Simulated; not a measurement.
`[SiH3][SnH2][SiH3]` + `OC(F)(F)F` → `FC(F)(F)O[SiH3]` + `[SiH3][SnH3]` at 600 K and 1 bar (cleavage of the Si–Sn bond).

Computed with an electronic-structure code on PBE0-D4/def2-TZVP structures; ΔE is electronic, products minus reactants. CCSD(T)/CBS adds triple-zeta CCSD(T) − MP2 to the extrapolated MP2 energy (def2 sets, frozen cores). def2 core potentials past Kr. For Sn outer-core shells are correlated without core-valence functions, which leaves a few kJ/mol of doubt a bond. One conformer a species, not always the lowest.

```csv
species,CCSD(T)/CBS energy (Eh),H − E (kJ/mol),S (J/(mol·K))
`[SiH3][SnH2][SiH3]`,-796.97679,235.3,484.7
`OC(F)(F)F`,-413.21409,116.8,349.1
`FC(F)(F)O[SiH3]`,-703.52608,176.2,439.2
`[SiH3][SnH3]`,-506.68362,166.8,381.7
```

H − E and S are ideal-gas, rigid-rotor, harmonic terms from PBE0-D4/def2-TZVP, for one conformer and one mirror image of each species. 1 Eh = 2625.50 kJ/mol, R = 8.31446 J/(mol·K).

Problem. By hand: ΔE, ΔH, ΔS and ΔG.

Solution. ΔE = (-703.52608) + (-506.68362) − (-796.97679) − (-413.21409) = -0.01882 Eh = -49.4 kJ/mol. Δ(H − E) = 176.2 + 166.8 − 235.3 − 116.8 = -9.1, so ΔH = -58.5 kJ/mol. ΔS = 439.2 + 381.7 − 484.7 − 349.1 = -12.9 J/(mol·K). ΔG = -58.5 − 600 × (-12.9)/1000 = -50.8 kJ/mol.

Problem. By hand: the equilibrium constant, and the temperature at which ΔG would vanish if ΔH and ΔS stayed fixed.

Solution. log₁₀ K = −ΔG/(RT ln 10) = 4.4. ΔG = 0 at ΔH/ΔS = 4535 K, far beyond where these terms or the molecules hold.

The number of gas molecules stays the same, so ΔS is small and ΔH decides. A doubt of 5 kJ/mol in ΔE shifts log₁₀ K by 0.4 here. Other conformers and mirror images would add mixing entropy, several J/(mol·K) or more a flexible species. Modes under 60 cm⁻¹, often nearly free rotors, make the harmonic entropy too high. These are equilibria of isolated gas molecules and say nothing of rates. Largest T1 diagnostic: 0.013 (customary marks: 0.02 for closed shells, 0.045 for open ones).

Wall times of runs on species here (6 to 11 atoms): PBE0-D4/def2-TZVP relaxation (4 runs), 13 to 48 s each; PBE0-D4/def2-TZVP vibrational analysis (4 runs), 60 s to 2.3 min each. They ran on 2 to 4 threads of Arm Neoverse V1 (where recorded). Some hosts were shared with other jobs. The program was a development build.
